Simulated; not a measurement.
Input (SVWN5/def2-TZVPD):

Input:
```yaml
crystal:
  periodic: [false, false, false]
  atoms:
    - {symbol: Sn, position_ang: [0.00624545, 0.00001533, 0.04778301]}
    - {symbol: H, position_ang: [-0.14809190, -1.26562731, -1.19522083]}
    - {symbol: H, position_ang: [-0.16418077, 1.26486076, -1.19392983]}
basis:
  gaussian:
    orbitals: def2-TZVPD
hamiltonian:
  xc: {name: SVWN5}
magnetization: {spin_polarized: true, initial_magnetization: 2}
```

Output:

```
Functional definition: SVWN5
integrals: 0.01 GiB planned
506 factors; their error is unknown
mean field: 0.17 GiB planned
mean field evaluation 1: about -5850.6968 eV, gradient 1.3e1 eV
mean field evaluation 2: about -5849.6580 eV, gradient 1.9e1 eV
mean field evaluation 4: about -5851.5387 eV, gradient 1.4e-1 eV
mean field evaluation 8: about -5851.5376 eV, gradient 2.1e-2 eV
mean field evaluation 16: about -5851.5331 eV, gradient 1.2e-5 eV
mean field -5851.53307149 eV, -215.0398740658 hartree, gradient 5.6e-6 eV, S^2 2.001115; 3 other end points of the search recorded, 0 dependent functions left out
reference -5851.53310614 eV, -215.0398753390 hartree; 13, 11 occupied and 61, 63 virtual orbitals, 506 factors
Total energy: -5851.53310614 eV, -215.0398753390 hartree
```

This state (charge 0, triplet) is run at the relaxed geometry of the species with charge 0 and multiplicity 1, and is a spin state other than that species' own.
